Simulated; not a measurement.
GaMe2(chelate): PBE0-D4/def2-SVP single points on relaxed structures, gas phase. Binding counts from free atoms in the multiplicity of their measured ground term, without zero-point energy. The structures are stationary points that may keep the symmetry of their start.

```csv
species,atoms,state,geometry,HOMO (eV),LUMO (eV),gap (eV),binding per atom (eV),point group (within 0.1 Å)
GaMe2(k2-BH4) (C2H10BGa),14,singlet,r2SCAN-D4/def2-SVP,-8.11,-0.48,7.62,3.50,Cs
GaMe2(acac) (C7H13GaO2),23,singlet,r2SCAN-D4/def2-SVP,-6.63,-1.47,5.16,4.37,–
GaMe2(hfac) (C7H7F6GaO2),23,singlet,PBE-D4/def2-SVP,-7.66,-3.03,4.62,4.55,–
```

The gap (eV) runs from 4.62 (GaMe2(hfac)) to 7.62 (GaMe2(k2-BH4)).

Time and hardware: 9 of the runs behind this needed 2.8 to 86 s of wall time each (median 7 s), on 2 threads of AMD EPYC 7R13, plus one NVIDIA H100 GPU for 6 of the runs. Shared hosts and GPUs; development build.
